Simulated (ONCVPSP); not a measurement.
## Os (Z = 76): ONCV pseudisation with PBE, scalar-relativistic reference atom.

Input for ONCVPSP 4.0.1:

```
# ATOM AND REFERENCE CONFIGURATION
# atsym  z   nc   nv     iexc    psfile
  Os 76.00   12    2        4      upf
#
#   n    l    f
    1    0    2.00
    2    0    2.00
    2    1    6.00
    3    0    2.00
    3    1    6.00
    3    2   10.00
    4    0    2.00
    4    1    6.00
    4    2   10.00
    4    3   14.00
    5    0    2.00
    5    1    6.00
    5    2    6.00
    6    0    2.00
#
# PSEUDOPOTENTIAL AND OPTIMIZATION
# lmax
    3
#
#   l,   rc,      ep,       ncon, nbas, qcut
    0    2.35    0.00    3    7    2.40
    1    2.60    0.43    3    6    3.00
    2    2.30    0.00    3    7    8.30
    3    1.80    0.33    5    8    5.80
#
# LOCAL POTENTIAL
# lloc, lpopt,  rc(5),   dvloc0
    4    5    1.55    0.00
#
# VANDERBILT-KLEINMAN-BYLANDER PROJECTORs
# l, nproj, debl
    0    2    3.50
    1    2    1.00
    2    1    2.90
    3    2    1.90
#
# MODEL CORE CHARGE
# icmod, fcfact, rcfact
    3    4.00    1.20
#
# LOG DERIVATIVE ANALYSIS
# epsh1, epsh2, depsh
   -2.00    5.00    0.02
#
# OUTPUT GRID
# rlmax, drl
    6.00    0.01
#
# TEST CONFIGURATIONS
# ncnf
    4
# nvcnf
#   n    l    f
    2
    5    2    6.00
    6    0    1.00
#
    2
    5    2    6.00
    6    0    0.00
#
    2
    5    2    5.00
    6    0    0.00
#
    3
    5    2    6.00
    6    0    0.00
    6    1    2.00
#
```

Command:

```bash
oncvpsp.x < Os.dat > Os.out
```

Resulting log (shortened: citation, most of the input echo, consistency checks and plot data are left out):

```
ONCVPSP  (Optimized Norm-Conservinng Vanderbilt PSeudopotential)
scalar-relativistic version 4.0.1

#   n    l    f        energy (Ha)
    1    0    2.00    -2.7150734E+03
    2    0    2.00    -4.7284937E+02
    2    1    6.00    -4.1167993E+02
    3    0    2.00    -1.1003926E+02
    3    1    6.00    -9.2081844E+01
    3    2   10.00    -7.2038625E+01
    4    0    2.00    -2.3222497E+01
    4    1    6.00    -1.7333919E+01
    4    2   10.00    -1.0027450E+01
    4    3   14.00    -1.9101812E+00
    5    0    2.00    -3.3644808E+00
    5    1    6.00    -1.8683286E+00
    5    2    6.00    -2.2987448E-01
    6    0    2.00    -2.2589415E-01

Reference configufation results
  iterations    27
  all-electron total energy (Ha)   -1.72538533D+04

Begin loop to  construct optimized pseudo wave functions
and semi-local pseudopoentials for all angular momenta

   Wellstate for l =  0  n =  9
     eigenvalue =   3.2741
     asymptotic potential =   3.7741
     half-point radius =  4.5784

Calculating optimized projector #   1

 for l=   0

    Fraction of norm inside rc  0.304102
    Optimizing pswf for qcut=   2.40 a_B^-1,  ecut=   2.87 Ha
    Residual kinetic energy error=  3.59D-03 Ha

    Energy error per electron        Cutoff
         Ha          eV             Ha
         0.01000     0.27211        2.22
         0.00100     0.02721        6.64
         0.00010     0.00272       23.17
         0.00001     0.00027       42.57

Calculating optimized projector #   2

 for l=   0

    Fraction of norm inside rc  0.103941
    Optimizing pswf for qcut=   2.40 a_B^-1,  ecut=   2.87 Ha
    Residual kinetic energy error=  3.27D-01 Ha

    Energy error per electron        Cutoff
         Ha          eV             Ha
         0.01000     0.27211       16.62
         0.00100     0.02721       32.75
         0.00010     0.00272       48.46
         0.00001     0.00027       93.23

WARNING wellstate: moderately localized bound state found for n= 6 l=  1
WARNING scattering state with energy  0.05000000
WARNING will be used for the first projector

   Wellstate for l =  1  n =  6
     eigenvalue =   0.0500
     asymptotic potential =   0.5500
     half-point radius =  4.8667

   Wellstate for l =  1  n =  7
     eigenvalue =   1.0500
     asymptotic potential =   1.5500
     half-point radius =  4.3919

Calculating optimized projector #   1

 for l=   1

    Fraction of norm inside rc  0.259944
    Optimizing pswf for qcut=   3.00 a_B^-1,  ecut=   4.50 Ha
    Residual kinetic energy error=  5.72D-05 Ha

    Energy error per electron        Cutoff
         Ha          eV             Ha
         0.01000     0.27211        1.38
         0.00100     0.02721        3.16
         0.00010     0.00272        4.22
         0.00001     0.00027       10.60

Calculating optimized projector #   2

 for l=   1

    Fraction of norm inside rc  0.285384
    Optimizing pswf for qcut=   3.00 a_B^-1,  ecut=   4.50 Ha
    Residual kinetic energy error=  5.14D-03 Ha

    Energy error per electron        Cutoff
         Ha          eV             Ha
         0.01000     0.27211        3.90
         0.00100     0.02721       20.18
         0.00010     0.00272       32.75
         0.00001     0.00027       68.25

Calculating optimized projector #   1

 for l=   2

    Fraction of norm inside rc  0.777555
    Optimizing pswf for qcut=   8.29 a_B^-1,  ecut=  34.40 Ha
    Residual kinetic energy error=  5.08D-10 Ha

    Energy error per electron        Cutoff
         Ha          eV             Ha
         0.01000     0.27211       12.53
         0.00100     0.02721       16.43
         0.00010     0.00272       19.73
         0.00001     0.00027       22.62

   Wellstate for l =  3  n =  5
     eigenvalue =   0.3300
     asymptotic potential =   0.8300
     half-point radius =  8.5257

   Wellstate for l =  3  n =  6
     eigenvalue =   2.2300
     asymptotic potential =   2.7300
     half-point radius =  3.4499

Calculating optimized projector #   1

 for l=   3

    Fraction of norm inside rc  0.005293
    Optimizing pswf for qcut=   5.79 a_B^-1,  ecut=  16.75 Ha
    Residual kinetic energy error=  1.67D-04 Ha

    Energy error per electron        Cutoff
         Ha          eV             Ha
         0.01000     0.27211        1.98
         0.00100     0.02721        8.35
         0.00010     0.00272       19.85
         0.00001     0.00027       68.29

Calculating optimized projector #   2

 for l=   3

    Fraction of norm inside rc  0.265848
    Optimizing pswf for qcut=   5.79 a_B^-1,  ecut=  16.75 Ha
    Residual kinetic energy error=  1.67D-01 Ha

    Energy error per electron        Cutoff
         Ha          eV             Ha
         0.01000     0.27211       58.33
         0.00100     0.02721       97.07
         0.00010     0.00272      107.53
         0.00001     0.00027      124.77

Construct Vanderbilt / Kleinmman-Bylander projectors

B matrix Hermiticity error, ll=   0
   1   2    1.8581E-04

  Orthonormal projector coefficients  9.6036E+00  1.6765E+00

B matrix Hermiticity error, ll=   1
   1   2    6.1156E-05

  Orthonormal projector coefficients  4.2505E+00  6.9540E-01

B matrix Hermiticity error, ll=   3
   1   2    2.4811E-05

  Orthonormal projector coefficients -3.8393E+01  3.4135E+00

Model core correction analysis
  based on d2Exc/dn_idn_j

d2excae - all-electron derivatives

   -1.778381D-02   -1.114604D-02
   -1.114473D-02   -2.362596D-02

d2excps - pseudofunction derivatives with no core correction

   -2.949313D-02   -1.313307D-02
   -1.313144D-02   -2.430882D-02

rms 2nd derivative error    6.030542E-03

rmatch, rhocmatch    1.5331    1.7364

Teter function model core charge with specified parameters

d2excps - pseudofunction derivatives with core correction

   -2.299345D-02   -1.253958D-02
   -1.253807D-02   -2.423116D-02

rms 2nd derivative error    2.801335E-03

Pseudoatom total energy  -15.114988

Diagnostic tests using Vanderbilt-Kleinman-Bylander pseudopotentials
  1 or more projectors used as specified by nproj input data

   l    rcore       rmatch      e in        delta e   norm test  slope test

   0   2.3585180   2.4301277  -0.2258941   0.0000340   0.9998093   0.9965475
   0   2.3585180   2.4301277   3.2741058   0.0005285   1.0001209   1.0001209

   1   2.6109879   2.6902632   0.0500000  -0.0000354   0.9999893   0.9999893
   1   2.6109879   2.6902632   1.0500000   0.0001658   1.0001171   1.0001171

   2   2.3027525   2.3726691  -0.2298745  -0.0000020   0.9999982   1.0000015

   3   1.8018974   1.8566069   0.3300000   0.0000226   1.0001800   1.0001800
   3   1.8018974   1.8566069   2.2300000   0.0000292   1.0001773   1.0001773

 Testing for bound ghosts
   n   l    E NL Schr. Eq   E Basis Diag.   E Cutoff

   1   0       -0.225860       -0.222388     33.50

   2   1       -0.046679       -0.028629     22.30

   3   2       -0.229876       -0.229499     34.81

       3                       -6.323428    118.47  WARNING - GHOST(-)

 Testing for highly-localized positive-energy ghosts
       l    <radius>/rc     E Basis Diag.   E Cutoff

       0        0.261416       -0.098686     33.50  WARNING - GHOST(+)

       1        0.319575        0.389206     22.30  WARNING - GHOST(+)

       3        0.998683       36.480108    118.47  WARNING - GHOST(+)

Test configuration 0

   n   l     f        eae           eps        diff
   1   0  2.0000-2715.07338289
   2   0  2.0000 -472.84936549
   2   1  6.0000 -411.67992553
   3   0  2.0000 -110.03926245
   3   1  6.0000  -92.08184394
   3   2 10.0000  -72.03862519
   4   0  2.0000  -23.22249729
   4   1  6.0000  -17.33391857
   4   2 10.0000  -10.02745036
   4   3 14.0000   -1.91018119
   5   0  2.0000   -3.36448080
   5   1  6.0000   -1.86832863
   5   2  6.0000   -0.22987448   -0.22987649   -2.01D-06
   6   0  2.0000   -0.22589415   -0.22586012    3.40D-05

    Total energies and differences
      AE_ref= -1.72538533D+04  AE_tst= -1.72538533D+04  dif=  0.00D+00
      PS_ref= -1.51149882D+01  PS_tst= -1.51149882D+01  dif=  7.99D-14
      PSP excitation error= -7.99D-14

Test configuration 1

psatom: WARNING lschvkbb convergence error n,l,iter=   1   0  37
ea(ii),et,emin,emax -3.929099E-01 -3.990562E-01 -3.990562E-01 -3.990562E-01
run_config: WARNING for fully non-local PS atom, stg. 1
 WARNING no output for configuration 2

Test configuration 2

psatom: WARNING lschvkbb convergence error n,l,iter=   1   0  20
ea(ii),et,emin,emax -3.885891E-01 -4.008917E-01 -4.008917E-01 -4.008917E-01
run_config: WARNING for fully non-local PS atom, stg. 1
 WARNING no output for configuration 3

Test configuration 3

psatom: WARNING lschvkbb convergence error n,l,iter=   1   0  11
ea(ii),et,emin,emax -3.380032E-01 -3.562685E-01 -3.562685E-01 -3.562685E-01
run_config: WARNING for fully non-local PS atom, stg. 1
 WARNING no output for configuration 4

Test configuration 4

psatom: WARNING lschvkbb convergence error n,l,iter=   1   0  20
ea(ii),et,emin,emax -3.885891E-01 -4.008917E-01 -4.008917E-01 -4.008917E-01
run_config: WARNING for fully non-local PS atom, stg. 1
 WARNING no output for configuration 5
```

Note: ghosts flagged at negative energy: f at -172.1 eV, s at -2.69 eV; GHOST(+) flagged for p at 10.6 eV. A true bound ghost makes a file unfit for plane-wave use.

The run took about 3.9 s on one core of a shared server CPU.
